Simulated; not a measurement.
The numbers below are computed, except where a source is named.
Species: Cr+. Configuration: [Ar] 3d5 (the NIST ground configuration).

Level of theory: scalar-relativistic Kohn-Sham, exchange-only B88, spin-polarised, spherical densities, point nucleus; open shells are filled with parallel spins first (a radial shooting solver on a logarithmic mesh with Libxc functionals).

Energy parts (eV):
| part | energy |
|---|---|
| total | -28564.540 |
| kinetic | 28878.163 |
| electron-nucleus | -68060.701 |
| Hartree | 11923.010 |
| exchange | -1305.013 |

Orbitals (lengths in bohr, moments of r in powers of bohr; r(90%) holds 90 % of the orbital's charge):
| orbital | occ. | eigenvalue (eV) | <1/r> | <r^4> | r(90%) |
|---|---|---|---|---|---|
| 1s up | 1 | -5888.251 | 23.88 | 0.00007588 | 0.113 |
| 1s down | 1 | -5888.283 | 23.88 | 0.00007587 | 0.113 |
| 2s up | 1 | -672.8687 | 5.046 | 0.01816 | 0.455 |
| 2s down | 1 | -671.1563 | 5.056 | 0.01800 | 0.454 |
| 2p up | 3 | -566.4445 | 4.949 | 0.01422 | 0.427 |
| 2p down | 3 | -565.1432 | 4.958 | 0.01405 | 0.426 |
| 3s up | 1 | -81.3169 | 1.564 | 1.459 | 1.36 |
| 3s down | 1 | -76.3710 | 1.561 | 1.469 | 1.36 |
| 3p up | 3 | -52.8747 | 1.423 | 2.198 | 1.50 |
| 3p down | 3 | -47.9591 | 1.419 | 2.236 | 1.50 |
| 3d up | 5 | -10.3638 | 0.9951 | 20.36 | 2.52 |

The highest occupied level is 3d up at -10.364 eV. Spin moment in Bohr magnetons: 5. The density falls to 0.001 e/bohr^3 at r = 3.60 bohr.

Timing: the calculation behind this took 0.13 s of wall time on one thread (processor not recorded).
